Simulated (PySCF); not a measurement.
Correlation energy of Th⁵⁴⁺ (thorium, charge +54)

Starting occupation: [Kr]. All numbers are calculated (PySCF 2.14, X2C-1e with screened-nucleus spin-orbit coupling, Gaussian nucleus, in an even-tempered Gaussian basis (18 s from 3.7 bohr⁻², ratio 2.6; 16 p from 4.8 bohr⁻², ratio 2.6; 11 d from 4.8 bohr⁻², ratio 2.6; 5 f from 4.9 bohr⁻², ratio 2.8)). Frozen: [Ar] 3d10; 8 electrons correlated; the 114 highest virtual spinors left out.

MP2 pair energies summed by pair of shells (mhartree):

| pair | energy | share (%) |
| --- | --- | --- |
| 4p3/2-4p3/2 | -135.89 | 41.1 |
| 4p1/2-4p3/2 | -107.83 | 32.6 |
| 4p3/2-4s1/2 | -32.15 | 9.7 |
| 4p1/2-4p1/2 | -27.22 | 8.2 |
| 4p1/2-4s1/2 | -16.24 | 4.9 |
| 4s1/2-4s1/2 | -11.48 | 3.5 |

Total MP2 correlation energy: -330.80 mhartree.

The virtual space was cut to 74 spinors, which keep -326.69 of the -330.80 mhartree of MP2 correlation.

```
  level  correlation energy (mhartree)
   CCSD                        -345.54
    (T)                          -1.63
CCSD(T)                        -347.17
```

Diagnostics: T1 = 0.00010, largest double amplitude 0.030.

Problem. Is a single reference adequate?

Solution. Yes: T1 lies below 0.03 and no double amplitude reaches 0.07.

At this charge the one-electron X2C treatment keeps the bare 1/r₁₂, with no two-electron picture change or Breit term. The effect here is smaller than on the frozen 1s shell.

Run times: of two timed runs behind this, the shorter needed 4.3 s of wall time and the longer 62 s, on one thread of Arm Neoverse V2. The hosts were shared with other jobs. Work shared with other runs, such as the integrals, isn't counted.
